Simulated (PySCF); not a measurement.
Sn(H)2(Et)(NMe2), C4H13NSn, SMILES C[CH2][SnH2][N](C)C (GFN2-xTB optimised geometry):

```
19

Sn     0.046    -0.185     0.000
C     -0.801    -1.391     1.611
C     -0.470    -2.864     1.485
N     -0.881     1.653     0.000
C     -0.957     2.388     1.240
C     -0.595     2.540    -1.099
H     -0.356    -0.759    -1.532
H      1.769    -0.185     0.000
H     -1.880    -1.243     1.588
H     -0.435    -1.009     2.563
H     -0.926    -3.416     2.306
H      0.602    -3.030     1.518
H     -0.845    -3.271     0.551
H     -0.034     2.935     1.467
H     -1.769     3.115     1.168
H     -1.176     1.711     2.064
H      0.347     3.085    -0.971
H     -1.402     3.271    -1.179
H     -0.548     1.975    -2.027
```

Calculation: PBE0/def2-SVP, def2 effective core potentials past Kr run with PySCF.

**Question.** What are the frontier orbital energies and the dipole moment?

**Answer.** HOMO-2 -8.47 eV, HOMO-1 -7.78 eV, HOMO -5.77 eV, LUMO 0.51 eV, LUMO+1 0.87 eV; dipole moment 1.02 D.
